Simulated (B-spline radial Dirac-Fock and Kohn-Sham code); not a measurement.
**Elastic and transport cross sections of mendelevium for electrons**

These are calculated numbers from an atomic code on a B-spline grid; the model is relativistic (Dirac) partial waves in the static field of the Dirac-Fock atom with Furness-McCarthy exchange, without polarisation or absorption potentials. σ_tr1 and σ_tr2 weight the cross section with 1 − P₁ and 1 − P₂ of cos θ; "backward" is the share scattered beyond 90°.

| energy (eV) | σ (a₀²) | σ_tr1 (a₀²) | σ_tr2 (a₀²) | σ/σ_tr1 | backward (%) |
| --- | --- | --- | --- | --- | --- |
| 500 | 14.4 | 3.76 | 5.17 | 3.84 | 11 |
| 530 | 14.3 | 3.71 | 5.02 | 3.87 | 11 |
| 531 | 14.3 | 3.70 | 5.02 | 3.87 | 11 |
| 715 | ? | ? | ? | ? | ? |
| 948 | 12.0 | 2.87 | 3.15 | 4.17 | 11 |
| 1000 | 11.7 | 2.78 | 2.99 | 4.22 | 11 |
| 1060 | 11.4 | 2.67 | 2.82 | 4.28 | 10 |
| 1180 | 10.9 | 2.47 | 2.53 | 4.41 | 9.7 |
| 1500 | 9.78 | 2.03 | 2.00 | 4.82 | 8.6 |
| 1560 | 9.60 | 1.96 | 1.92 | 4.90 | 8.5 |
| 1690 | 9.25 | 1.82 | 1.78 | 5.09 | 8.2 |
| 2000 | 8.56 | 1.55 | 1.51 | 5.54 | 7.6 |
| 2050 | 8.47 | 1.51 | 1.48 | 5.62 | 7.5 |
| 2110 | 8.35 | 1.46 | 1.44 | 5.71 | 7.4 |

**Question.** Fill in the row for 715 eV.

**Answer.** σ = 13.3 a₀², σ_tr1 = 3.34 a₀², σ_tr2 = 4.07 a₀², σ/σ_tr1 = 3.98, backward 12 %. The ratio σ/σ_tr1 is roughly the number of elastic collisions that randomise the direction.
